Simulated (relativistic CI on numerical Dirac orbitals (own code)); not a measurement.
Cf51+: computed level list

Calculated at this level of theory: Dirac-Coulomb-Breit CI, orbitals from a KLI potential per configuration, QED by a radiative potential, unscaled Slater integrals (own radial code, finite nucleus).

Configuration list (outside the closed core [Ar] 3d10): 4s2 4p6 4d10 4f, 4s2 4p6 4d9 4f2, 4s2 4p5 4d10 4f2, 4s2 4p6 4d10 5s, 4s2 4p6 4d10 5p, 4s2 4p4 4d10 4f3, 4s 4p6 4d10 4f2, 4s2 4p6 4d9 4f 5s, 4s2 4p6 4d10 5d, 4s2 4p6 4d8 4f2 5s, 4s2 4p6 4d9 5s2, 4s2 4p6 4d10 5f, 4s2 4p6 4d9 4f 5p, 4p6 4d10 4f3, 4s2 4p6 4d9 5s 5p, 4s2 4p6 4d10 5g. Levels of other configurations are missing.

The lowest level is 4s2 4p6 4d10 4f 2F°_5/2, with 100 % of that term; Hund's rules for 4s2 4p6 4d10 4f give 2F° with J = 5/2, in agreement.

```tsv
No.	Configuration	Term	J	E (10³ cm⁻¹)	%	Landé g	Lifetime (s)
1	4s2 4p6 4d10 4f	2F°	5/2	0.0	100	0.849	
2	4s2 4p6 4d10 4f	2F°	7/2	178.7	100	1.135	1.53e-05
3	4d9 4f2(3H)	4F	3/2	2533.2	86	0.461	4.21e-10
4	4d9 4f2(3H)	4F	5/2	2533.3	38	0.899	1.19e-09
5	4d9 4f2(3H)	4G	7/2	2563.7	35	0.981	5.37e-10
6	4d9 4f2(3H)	2K	13/2	2582.0	45	0.972	
7	4d9 4f2(3H)	4H	9/2	2598.8	32	0.978	1.42e-08
8	4d9 4f2(3F)	4F	5/2	2608.7	24	1.014	2.25e-09
9	4d9 4f2(3H)	4I	11/2	2615.2	31	0.968	
10	4d9 4f2(3F)	4D	3/2	2640.1	37	1.101	1.04e-09
11	4d9 4f2(3F)	4G	7/2	2644.5	33	1.015	7.80e-09
12	4d9 4f2(3F)	4P	1/2	2662.4	56	1.784	
13	4d9 4f2(3F)	2H	9/2	2673.4	30	0.997	5.66e-08
14	4d9 4f2(3H)	4F	7/2	2701.1	41	1.175	6.53e-09
15	4d9 4f2(3F)	4F	9/2	2728.8	44	1.206	2.05e-10
16	4d9 4f2(3H)	4K	15/2	2732.0	71	1.082	1.33e-05
17	4d9 4f2(3H)	4F	5/2	2734.9	45	0.960	6.98e-11
18	4d9 4f2(3F)	4H	11/2	2751.4	50	1.153	1.75e-05
19	4d9 4f2(1I)	2G	7/2	2754.4	37	1.105	2.79e-10
20	4d9 4f2(3P)	4D	5/2	2761.9	26	1.157	2.49e-10
21	4d9 4f2(3F)	4H	13/2	2763.4	39	1.125	2.91e-05
22	4d9 4f2(3H)	2H	9/2	2778.9	45	0.998	9.03e-07
23	4d9 4f2(1I)	2L	17/2	2781.3	64	1.093	9.64e-04
24	4d9 4f2(3F)	4D	5/2	2783.6	35	1.177	1.87e-09
25	4d9 4f2(3H)	4I	13/2	2788.5	41	1.057	1.01e-05
26	4d9 4f2(1G)	2H	11/2	2792.9	34	1.057	1.42e-05
27	4d9 4f2(3H)	4G	9/2	2792.9	51	1.111	1.18e-08
28	4d9 4f2(1G)	2D	3/2	2793.3	60	0.939	2.31e-10
29	4d9 4f2(3F)	2G	7/2	2796.5	29	1.087	2.16e-10
30	4d9 4f2(3F)	4D	1/2	2804.1	45	0.660	2.51e-06
31	4d9 4f2(3F)	4P	3/2	2830.2	41	1.194	6.40e-11
32	4d9 4f2(3F)	4H	11/2	2834.0	56	1.111	1.05e-05
33	4d9 4f2(3P)	4D	7/2	2850.3	33	1.119	2.03e-10
34	4d9 4f2(1I)	2H	9/2	2850.5	40	1.043	9.16e-10
35	4d9 4f2(1I)	2K	15/2	2873.8	48	1.101	8.70e-05
36	4d9 4f2(1D)	2D	5/2	2876.8	35	1.161	3.48e-11
37	4d9 4f2(1I)	2I	13/2	2887.8	54	1.093	4.53e-05
38	4d9 4f2(3P)	4F	9/2	2888.5	40	1.137	2.65e-08
39	4d9 4f2(3H)	2H	11/2	2896.1	50	1.063	1.78e-05
40	4d9 4f2(3P)	4F	7/2	2904.4	46	1.192	1.99e-10
41	4d9 4f2(3H)	4K	17/2	2913.0	64	1.127	9.72e-06
42	4d9 4f2(3P)	2P	1/2	2914.6	43	1.459	6.52e-06
43	4d9 4f2(3P)	2P	3/2	2915.6	31	1.217	1.26e-08
44	4d9 4f2(3H)	4G	5/2	2918.9	39	0.873	1.69e-12
45	4d9 4f2(3P)	2F	5/2	2926.0	41	1.164	4.00e-10
46	4d9 4f2(3H)	2F	7/2	2932.6	52	1.127	2.75e-10
47	4d9 4f2(3F)	4H	13/2	2949.8	52	1.140	8.60e-06
48	4d9 4f2(1G)	2H	11/2	2955.1	50	1.129	4.09e-06
49	4d9 4f2(1G)	2G	9/2	2972.9	52	1.139	1.06e-11
50	4d9 4f2(1G)	2D	3/2	2977.8	34	1.026	2.22e-12
51	4d9 4f2(1I)	2G	7/2	2983.2	43	0.849	9.12e-13
52	4d9 4f2(1I)	2K	15/2	2985.8	50	1.096	8.34e-06
53	4d9 4f2(1I)	2H	11/2	2992.7	47	1.093	4.21e-06
54	4d9 4f2(3F)	2D	5/2	2997.3	45	1.184	9.46e-11
55	4d9 4f2(3F)	2P	3/2	2997.6	38	1.011	2.20e-12
56	4d9 4f2(1I)	2I	13/2	3055.2	44	1.110	5.61e-06
57	4d9 4f2(1D)	2F	7/2	3064.3	50	1.145	2.47e-10
58	4d9 4f2(1D)	2G	9/2	3066.9	42	1.162	1.34e-11
59	4d9 4f2(3P)	2P	1/2	3095.4	56	1.046	5.22e-06
60	4d9 4f2(1I)	2H	9/2	3102.8	35	1.091	1.99e-12
61	4d9 4f2(1D)	2P	3/2	3107.1	39	1.190	4.75e-10
62	4d9 4f2(3H)	4F	7/2	3116.8	27	1.113	1.30e-12
63	4d9 4f2(3F)	4P	5/2	3148.3	34	1.241	1.38e-12
64	4d9 4f2(3H)	4K	11/2	3163.5	64	0.822	3.25e-07
65	4d9 4f2(1S)	2D	5/2	3184.0	68	1.170	1.33e-11
66	4d9 4f2(1D)	2F	5/2	3205.9	49	0.834	7.22e-11
67	4d9 4f2(3H)	4I	9/2	3222.5	46	0.838	8.54e-11
68	4d9 4f2(3F)	4H	7/2	3258.1	55	0.774	2.46e-12
69	4d9 4f2(3F)	2P	1/2	3266.3	60	0.774	2.99e-07
70	4d9 4f2(3H)	2F	7/2	3333.8	26	1.034	1.00e-11
```

Energies count from the lowest computed level; ° marks odd parity; lifetimes are radiative, by E1, M1, E2, M2 decay to levels of this space only; some are left blank where a channel outside the calculation adds to the decay or the decay crosses a small, uncertain gap. Percentages are summed over parent terms; the parents shown are those of the largest component, closed shells are left out there.

The mean weight of the leading LS term, summed over parents, in these 70 levels is 46 %, and that of the leading jj configuration (from the same eigenvectors) 91 %, so jj coupling describes them better and the LS labels are nominal.

At this charge energies of transitions that change n are usually good to better than 1 %, and those within a shell (Δn = 0) to a few per cent.

LS names give the leading component of a level, which can be under half, so a name can repeat, a term be missing and a line seem to break the LS rules.

The run behind this took 2 s (wall time) on one thread (processor not recorded).
